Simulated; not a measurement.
Task: Fm15+, configuration [Hg] 5f5. Method: scalar-relativistic Kohn-Sham, exchange-only LDA, spin-polarised, spherical densities, point nucleus; open shells are filled with parallel spins first (spin-orbit coupling, left out, can overturn this in heavy ions); computed with a radial shooting solver on a logarithmic mesh with Libxc functionals. Some entries of the table are withheld. Estimate them.

orbital  occ.  eigenvalue (hartree)  r(max) (bohr)
1s down     1             -5261.772       0.006893
1s up       1             -5261.771       0.006893
2s up       1             -1025.329        0.04217
2s down     1             -1025.326        0.04217
2p up       3             -824.2847        0.03709
2p down     3             -824.2825        0.03709
3s up       1             -273.4750         0.1202
3s down     1             -273.4349         0.1202
3p up       3             -218.8037         0.1254
3p down     3             -218.7614         0.1254
3d up       5             -177.8026         0.1029
3d down     5             -177.7681         0.1029
4s up       1             -80.63056         0.2665
4s down     1             -80.60117         0.2665
4p up       3             -62.84318         0.2895
4p down     3             -62.81540         0.2895
4d up       5             -47.23022         0.2918
4d down     5             -47.19920         0.2918
4f up       7             -31.45467         0.2490
4f down     7             -31.41191         0.2490
5s up       1             -26.51715         0.5405
5s down     1             -26.38746         0.5397
5p up       3                   (1)         0.6049
5p down     3                   (2)         0.6037
5d up       5             -15.21102         0.6688
5d down     5             -15.03566         0.6671
6s up       1                   (3)          1.057
6s down     1                   (4)          1.058
5f up       5              -9.91070            (5)
5f down     0              -9.72724            (6)

Result: 
(1) 5p up eigenvalue (hartree): -20.71409
(2) 5p down eigenvalue (hartree): -20.55682
(3) 6s up eigenvalue (hartree): -11.35326
(4) 6s down eigenvalue (hartree): -11.18638
(5) 5f up r(max) (bohr): 0.7634
(6) 5f down r(max) (bohr): 0.7613

Time and hardware: the calculation behind this took 0.35 s of wall time on one thread (processor not recorded).
